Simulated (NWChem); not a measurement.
CH6AlAsO; SMILES C[O][AlH][AsH2]

```xyz
10

Al    -0.7058    -0.6795    -0.0045
As     0.1383     1.6124    -0.0473
H      1.1469     1.3025     1.0663
H     -0.9381     2.0522     0.9571
H     -2.2470    -1.0719    -0.0876
O      0.4574    -1.9318     0.0076
C      0.3387    -3.3373    -0.0377
H      0.8681    -3.7269    -0.9168
H      0.7966    -3.7791     0.8566
H     -0.7074    -3.6740    -0.0899
```
Atoms are numbered in this order, from 1.

Computed with NWChem. The geometry was optimised at B3LYP/6-31G* (spherical d). Level M06-L/def2-SVP: energy and gradient on several grids; changes count from the extra-fine grid, which is no exact limit either.

Task: Which is the coarsest grid (coarse; fine; medium; xfine; xcoarse) from which on the energy stays within 100 μHa and each gradient component within 200 μHa/bohr of xfine?

Result: fine.
```json
[
 {"grid": "xcoarse", "size of the energy change (μHa)": "7000", "largest change of a gradient component (μHa/bohr)": "20000", "time, medium = 1 (rough)": "about 1"},
 {"grid": "coarse", "size of the energy change (μHa)": "200", "largest change of a gradient component (μHa/bohr)": "2000", "time, medium = 1 (rough)": "about 1"},
 {"grid": "medium", "size of the energy change (μHa)": "90", "largest change of a gradient component (μHa/bohr)": "500", "time, medium = 1 (rough)": "about 1"},
 {"grid": "fine", "size of the energy change (μHa)": "< 10", "largest change of a gradient component (μHa/bohr)": "100", "time, medium = 1 (rough)": "about 1"},
 {"grid": "xfine", "size of the energy change (μHa)": "< 10", "largest change of a gradient component (μHa/bohr)": "< 30", "time, medium = 1 (rough)": "2"}
]
```
